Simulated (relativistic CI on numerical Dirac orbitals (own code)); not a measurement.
# Radial parameters of Ra⁴⁸⁺

Method of calculation: Dirac-Coulomb-Breit CI, separate exchange-only KLI orbitals for each configuration, model QED (radiative potential, 1s self-energy scaled to tabulated hydrogen-like ionisation energies), unscaled Slater integrals (own radial code, finite nucleus).

Slater integrals F^k, G^k are unscaled and averaged over j, outside the closed core [Ar] 3d10; ζ comes from projecting the Hamiltonian with its Breit term on Σ l·s of the shell.

- 4s2 4p6 4d4: F^2(4d,4d) = 303890, F^4(4d,4d) = 207100, ζ(4d) = 148990 cm⁻¹; <r>(4d) = 0.3284, <r^2>(4d) = 0.1235 (bohr units).
- 4s2 4p6 4d3 4f: F^2(4d,4d) = 303710, F^4(4d,4d) = 206980, ζ(4d) = 148830, F^2(4d,4f) = 307160, F^4(4d,4f) = 199240, G^1(4d,4f) = 300920, G^3(4d,4f) = 212050, G^5(4d,4f) = 157220, ζ(4f) = 30028 cm⁻¹; <r>(4d) = 0.3287, <r^2>(4d) = 0.1236, <r>(4f) = 0.3026, <r^2>(4f) = 0.1034 (bohr units).
- 4s2 4p5 4d5: ζ(4p) = 1.2211e+06, F^2(4d,4d) = 303820, F^4(4d,4d) = 207050, F^2(4p,4d) = 303580, G^1(4p,4d) = 374000, G^3(4p,4d) = 240050, ζ(4d) = 148530 cm⁻¹; <r>(4p) = 0.3286, <r^2>(4p) = 0.1226, <r>(4d) = 0.3285, <r^2>(4d) = 0.1235 (bohr units).

Give the Racah parameters of the d shell in 4s2 4p6 4d4.

B = F²/49 − 5F⁴/441 = 3854 cm⁻¹ and C = 35F⁴/441 = 16437 cm⁻¹.

Averages of the first 10 configurations, taken without configuration mixing, which lowers the lowest level and can move excited configurations by several eV; other configurations of the list can lie among them:

```
 Configuration  Parity  States  Average energy above the lowest level (eV)
   4s2 4p6 4d4    even     210                                       115.0
4s2 4p6 4d3 4f     odd    1680                                       401.5
   4s2 4p5 4d5     odd    1512                                       444.2
    4s 4p6 4d5    even     504                                       750.2
 4s 4p6 4d4 4f     odd    5880                                      1033.9
4s2 4p6 4d3 5s    even     240                                       901.4
4s2 4p6 4d3 5d    even    1200                                      1184.2
4s2 4p6 4d3 5g    even    2160                                      1403.1
       4p6 4d6    even     210                                      1391.2
       4p5 4d7     odd     720                                      1716.4
```

Run time: the run behind this took 1 s on one thread of Intel Xeon 6975P-C (Granite Rapids). The host was shared, so the time is rough.
